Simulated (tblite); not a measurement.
C₃H₁₀O₂Si₃.
Geometry (GFN2-xTB, Å), atoms numbered from 1 in this order:
```
atom  x, y, z in Å
Si1    2.3450   -0.8535    0.2353
O2     1.3040    0.3797    0.2112
C3    -0.1090    0.3889   -0.0058
Si4   -0.3886    2.1835   -0.6160
C5    -0.5529   -0.6004   -1.0377
C6    -1.5049   -1.4354   -0.6516
O7    -1.9624   -1.3455    0.6339
Si8   -1.1579   -0.1948    1.5022
H9     1.9721   -1.8754    1.2198
H10    3.5485   -0.1196    0.5995
H11    2.4592   -1.5126   -1.0707
H12   -1.8052    2.3776   -0.9360
H13    0.4321    2.3870   -1.8097
H14    0.0413    3.0821    0.4534
H15   -0.1116   -0.6107   -2.0184
H16   -1.9910   -2.1970   -1.2396
H17   -2.1347    0.7867    1.9552
H18   -0.3928   -0.8343    2.5634
```

Level: GFN2-xTB in tblite, geometry and Hessian alike; calculated harmonic values, unscaled, isolated species. This tight-binding method is rough: wavenumbers can miss measured ones by several per cent, in bad cases by 10 to 20. Modes of hydrogen on silicon can be 10 to 20 % off. One conformer, not necessarily the lowest.

Harmonic wavenumbers (cm⁻¹): 48.6, 59.6, 103.6, 125.6, 135.3, 154.1, 197.0, 268.0, 297.9, 383.9, 453.0, 482.1, 522.6, 540.1, 557.3, 569.3, 600.8, 645.5, 668.2, 704.4, 747.3, 758.0, 771.1, 773.2, 781.4, 783.7, 800.9, 812.1, 825.8, 839.8, 847.3, 915.5, 1044.9, 1070.5, 1105.4, 1161.7, 1266.4, 1667.2, 2201.2, 2233.9, 2252.2, 2272.3, 2284.3, 2317.1, 2326.0, 2341.2, 3089.9, 3123.6.

A = 1371, B = 1112, C = 819.2 MHz; mass 161.999 u (most abundant isotopes); point group C1, symmetry number 1.

Question: What is the zero-point energy?

Answer: Half the sum of the wavenumbers: 24465 cm⁻¹ = 292.67 kJ/mol.

Question: What is S at 400 K and 1 bar for an ideal gas of classical rigid rotors and harmonic oscillators?

Answer: Translation 178.41, rotation 128.91, vibration 201.83: S = 509.1 J/(mol K).

Question: And Cp and H(400 K) − H(0)?

Answer: Cp = 237.93 J/(mol K), of which vibrations give 204.67 (their classical limit is 48 R = 399.1); H(400 K) − H(0) = 55.67 kJ/mol without the zero-point energy, 42.36 from vibrations.

Question: Blend soft modes into free rotors: weight 1/[1 + (100 cm⁻¹/ν̃)⁴] for the oscillator and the rest for a rotor with moment μB/(μ + B), μ = h/(8π²ν), B = 10⁻⁴⁴ kg m². What vibrational entropy results?

Answer: 187.02 J/(mol K) in place of 201.83, which changes −T·S at 400 K by +5.92 kJ/mol.

Question: How do the functions run with temperature in this model?

Answer: 
```json
{"T (K)": "50", "S (J/(mol K))": "253.6", "Cp (J/(mol K))": "60.1", "H − H(0) (kJ/mol)": "2.18", "G − H(0) (kJ/mol)": "-10.49", "ln q(vib)": "0.60"}
{"T (K)": "100", "S (J/(mol K))": "303.9", "Cp (J/(mol K))": "86.6", "H − H(0) (kJ/mol)": "5.89", "G − H(0) (kJ/mol)": "-24.50", "ln q(vib)": "2.05"}
{"T (K)": "298.15", "S (J/(mol K))": "445.7", "Cp (J/(mol K))": "194.1", "H − H(0) (kJ/mol)": "33.55", "G − H(0) (kJ/mol)": "-99.32", "ln q(vib)": "8.28"}
{"T (K)": "373.15", "S (J/(mol K))": "493.0", "Cp (J/(mol K))": "227.7", "H − H(0) (kJ/mol)": "49.41", "G − H(0) (kJ/mol)": "-134.54", "ln q(vib)": "10.68"}
{"T (K)": "500", "S (J/(mol K))": "565.8", "Cp (J/(mol K))": "269.8", "H − H(0) (kJ/mol)": "81.13", "G − H(0) (kJ/mol)": "-201.79", "ln q(vib)": "14.68"}
{"T (K)": "750", "S (J/(mol K))": "686.2", "Cp (J/(mol K))": "322.9", "H − H(0) (kJ/mol)": "155.81", "G − H(0) (kJ/mol)": "-358.86", "ln q(vib)": "22.07"}
{"T (K)": "1000", "S (J/(mol K))": "783.9", "Cp (J/(mol K))": "355.4", "H − H(0) (kJ/mol)": "240.89", "G − H(0) (kJ/mol)": "-543.02", "ln q(vib)": "28.68"}
```

q(vib) and H(0) count from the zero-point level.

Hindered rotation and anharmonicity are outside this model. Other conformers, if any are populated, would add a mixing term that is left out. The structure is chiral; the term R ln 2 for an equal mix with its mirror image is left out.

Time: 1.6 s wall. Hardware: an Arm Neoverse N1 with one thread, shared host with 64 logical CPUs at a one-minute load of 59. This covers the Hessian and the dipole derivatives.
